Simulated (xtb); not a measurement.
xtb input (GFN2-xTB):

```bash
xtb mol.xyz --gfn 2 --sp --chrg -1 --uhf 5
```
mol.xyz:
```
1

Cr     0.00000000     0.00000000     0.00000000
```

From its output:

```
[ERROR] Program stopped due to fatal error
-3- Single point calculation terminated
-2- xtb_calculator_singlepoint: Electronic structure method terminated
-1- scf: Self consistent charge iterator did not converge
########################################################################
```

The run did not converge; its last values are not results.
